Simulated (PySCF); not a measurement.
One molecule, one basis, several functionals.

CH9NSSi2.
SMILES: `CS[SiH2][SiH2]N`

Torsions of this conformer, `[CH3:1][S:2][SiH2:3][SiH2:4][NH2:5]`: C1–S2–Si3–Si4 -178°, S2–Si3–Si4–N5 -170°, H–N5–Si4–Si3 55°, H–N5–Si4–Si3 -165°.

PySCF, pcSseg-1 basis, density fitting, gas phase, PBE0-D3(BJ)/def2-SVP geometry. One functional is left out:

```json
{"functional": "B97-D", "exact exchange (%)": "0", "HOMO energy (eV)": "-5.59", "LUMO energy (eV)": "-0.95", "dipole moment (D)": "1.718"}
{"functional": "BLYP", "exact exchange (%)": "0", "HOMO energy (eV)": "-5.43", "LUMO energy (eV)": "-0.94", "dipole moment (D)": "1.689"}
{"functional": "BP86", "exact exchange (%)": "0", "HOMO energy (eV)": "-5.71", "LUMO energy (eV)": "-1.17", "dipole moment (D)": "1.744"}
{"functional": "LDA", "exact exchange (%)": "0", "HOMO energy (eV)": "-5.68", "LUMO energy (eV)": "-1.36", "dipole moment (D)": "1.780"}
{"functional": "OPBE", "exact exchange (%)": "0", "HOMO energy (eV)": "-5.63", "LUMO energy (eV)": "-0.92", "dipole moment (D)": "1.777"}
{"functional": "PBE", "exact exchange (%)": "0", "HOMO energy (eV)": "-5.61", "LUMO energy (eV)": "-1.12", "dipole moment (D)": "1.735"}
{"functional": "B97-2", "exact exchange (%)": "21", "HOMO energy (eV)": "-6.60", "LUMO energy (eV)": "-0.27", "dipole moment (D)": "1.764"}
{"functional": "PBE0", "exact exchange (%)": "25", "HOMO energy (eV)": "-6.83", "LUMO energy (eV)": "-0.30", "dipole moment (D)": "1.783"}
{"functional": "mPW1PW91", "exact exchange (%)": "25", "HOMO energy (eV)": "-6.86", "LUMO energy (eV)": "-0.28", "dipole moment (D)": "1.780"}
{"functional": "BHandHLYP", "exact exchange (%)": "50", "HOMO energy (eV)": "-7.90", "LUMO energy (eV)": "0.62", "dipole moment (D)": "1.777"}
```

Predict the row of B3LYP (20 % exact exchange) by straight lines through the other rows, and check it.

| property | line | computed | computed − line | B97-2 (21 %), for comparison |
| --- | --- | --- | --- | --- |
| HOMO energy (eV) | -6.55 | -6.57 | -0.02 | -6.60 |
| LUMO energy (eV) | -0.40 | -0.46 | -0.06 | -0.27 |
| dipole moment (D) | 1.762 | 1.732 | -0.030 | 1.764 |

Which of these properties follows the share of exact exchange most closely, and which least?

Most closely the HOMO energy, least the dipole moment; the correlations over the tabulated rows are HOMO energy -0.995, LUMO energy 0.974, dipole moment 0.525. The HOMO energy moves by -0.468 eV for every 10 %. Functionals with the same share still differ in their other parts: at 0 % BLYP and BP86 differ by 0.28 eV in it.

Timing: 11 timed runs behind this (inputs of 14 atoms) took 13 to 20 s of wall time each (median 16 s), on one thread of Arm Neoverse V1. For example: BHandHLYP/pcSseg-1 NMR shielding, 13 s; B97-2/pcSseg-1 NMR shielding, 14 s; mPW1PW91/pcSseg-1 NMR shielding, 14 s; BP86/pcSseg-1 NMR shielding, 19 s; BLYP/pcSseg-1 NMR shielding, 19 s; PBE/pcSseg-1 NMR shielding, 20 s. This isn't a like-for-like benchmark. The hosts were shared with other jobs.
